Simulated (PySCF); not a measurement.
Vertical excitations of a molecule C₄H₄N₂ from PySCF with TDDFT-PBE/def2-SVPD, as energy in eV (oscillator strength): 3.50 (0.004), 3.90 (0.000), 5.06 (0.000), 5.34 (0.076), 5.44 (0.000), 6.12 (0.000), 6.45 (0.065), 6.58 (0.073), 7.07 (0.000), 7.14 (0.019). Lowest triplet (TDA): 2.88 eV. The structure is a stationary point at ωB97X-D3(BJ)/def2-SVP. One conformer was computed; it need not be the lowest.

Task: Which molecule gave these data?
(A) c1cnccn1
(B) N#CC1=NCC1
(C) C=C1N=CC=N1
(D) N#CCCC#N

Result: A, c1cnccn1
